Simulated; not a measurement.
Species: Md. Configuration: [Rn] 5f13 7s2 (the NIST ground configuration). Method: scalar-relativistic Kohn-Sham, AM05, spin-polarised, spherical densities, finite nucleus; open shells are filled with parallel spins first (spin-orbit coupling, left out, can overturn this in heavy ions); Fermi nuclear charge, rms radius 5.89 fm (estimated from 0.836 A^(1/3) + 0.57 fm); computed with a radial shooting solver on a logarithmic mesh with Libxc functionals. Some entries of the table are withheld. Estimate them.

| orbital | occ. | eigenvalue (hartree) | <r> (bohr) | <r^2> (bohr^2) |
|---|---|---|---|---|
| 1s up | 1 | -5369.486 | 0.01181 | 0.0001990 |
| 1s down | 1 | -5369.486 | 0.01181 | 0.0001990 |
| 2s up | 1 | -1041.917 | 0.04953 | 0.002934 |
| 2s down | 1 | -1041.917 | 0.04953 | 0.002933 |
| 2p up | 3 | -833.8743 | 0.04752 | 0.002775 |
| 2p down | 3 | -833.8739 | 0.04752 | 0.002775 |
| 3s up | 1 | -270.5963 | 0.1282 | 0.01885 |
| 3s down | 1 | -270.5910 | 0.1282 | 0.01885 |
| 3p up | 3 | -214.0481 | 0.1346 | 0.02107 |
| 3p down | 3 | -214.0424 | 0.1346 | 0.02107 |
| 3d up | 5 | -171.8431 | 0.1231 | 0.01770 |
| 3d down | 5 | -171.8385 | 0.1231 | 0.01770 |
| 4s up | 1 | -72.42586 | 0.2749 | 0.08530 |
| 4s down | 1 | -72.42204 | 0.2749 | 0.08530 |
| 4p up | 3 | -54.02488 | 0.3005 | 0.1025 |
| 4p down | 3 | -54.02137 | 0.3005 | 0.1025 |
| 4d up | 5 | -37.95175 | 0.3103 | 0.1106 |
| 4d down | 5 | -37.94785 | 0.3103 | 0.1106 |
| 4f up | 7 | -21.78924 | 0.2995 | 0.1041 |
| 4f down | 7 | -21.78371 | 0.2995 | 0.1041 |
| 5s up | 1 | -16.67831 | 0.5559 | 0.3454 |
| 5s down | 1 | -16.66240 | 0.5557 | 0.3453 |
| 5p up | 3 | -10.74185 | 0.6320 | 0.4484 |
| 5p down | 3 | -10.72246 | 0.6318 | 0.4481 |
| 5d up | 5 | -5.20830 | 0.7294 | 0.6044 |
| 5d down | 5 | -5.18652 | 0.7293 | 0.6042 |
| 6s up | 1 | -2.28214 | 1.228 | 1.687 |
| 6s down | 1 | -2.26355 | 1.229 | 1.692 |
| 6p up | 3 | -0.93876 | 1.583 | 2.840 |
| 6p down | 3 | -0.92614 | 1.588 | 2.859 |
| 5f up | 7 | -0.21033 | 1.087 | 1.482 |
| 5f down | 6 | -0.19007 | 1.093 | 1.508 |
| 7s up | 1 | -0.14905 | 3.793 | (1) |
| 7s down | 1 | -0.14778 | 3.810 | (2) |

Answer. 
(1) 7s up <r^2> (bohr^2): 16.45
(2) 7s down <r^2> (bohr^2): 16.59

Cost: the calculation behind this took 0.5 s (wall time) on one thread (processor not recorded).
